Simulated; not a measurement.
Reactions of `C[Se]CC=S`.

Program: an electronic-structure code. Geometries: PBE0-D4/def2-TZVP. ΔE: electronic, gas phase. CCSD(T)/CBS is the MP2 limit (def2-TZVPP, def2-QZVPP) plus CCSD(T) − MP2 in def2-TZVPP, frozen cores. This one scheme is used for every species. DFT in def2-TZVPP. B3LYP here is the variant with VWN-RPA as its local correlation; programs differ in this. def2 core potentials past Kr. For Ga, Ge, Se, Sn outer-core shells are correlated without core-valence functions, which leaves a few kJ/mol of doubt a bond. Scalar relativity is left out up to krypton. Each species was taken in one conformer, which may not be the lowest.

```tsv
reaction	ωB97X-V (kJ/mol)	PBE0-D4 (kJ/mol)	B3LYP-D4 (kJ/mol)	r2SCAN-D4 (kJ/mol)	CCSD(T)/CBS(def2) (kJ/mol)
`C[Se]CC=S` + `C#C[SiH3]` → `[SiH3]C#CC=S` + `C[Se]C`	-4	-10	-11	-13	0
`C[Se]CC=S` + `N[SiH3]` → `[SiH3]NC=S` + `C[Se]C`	-38	-37	-37	-38	-26
`C[Se]CC=S` + `[F][GaH][F]` → `C[Se][Ga]([F])[F]` + `CC=S`	-123	-123	-122	-123	-123
`C[Se]CC=S` + CH₃OH → `COCC=S` + `C[SeH]`	40	52	50	51	53
`C[Se]CC=S` + `[BH2][AlH2]` → `C[Se][BH][AlH2]` + `CC=S`	-140	-147	-139	-148	-144
`C[Se]CC=S` + `CC#N` → `C[Se]CC#N` + `CC=S`	17	22	22	24	21
`C[Se]CC=S` + GeH₄ → `C[Se][GeH3]` + `CC=S`	-85	-83	-81	-81	-82
`C[Se]CC=S` + `[SnH4]` → `C[Se][SnH3]` + `CC=S`	-101	-100	-99	-98	-106
```

Largest T1 diagnostic: 0.017, for `[SiH3]NC=S`.

Wall-clock times of runs on species here (4 to 11 atoms): PBE0-D4/def2-TZVPP single point (20 runs), 0.55 to 5 s each on 2 to 4 threads; CCSD(T)/def2-QZVPP single point (7 runs), 3.9 s to 3.7 min each on 2 to 4 threads, plus one NVIDIA H100 GPU for one of the runs. They ran on various AMD EPYC, Arm Neoverse and Intel Xeon processors (where recorded). Some hosts and some GPUs were shared, and the program was a development build.
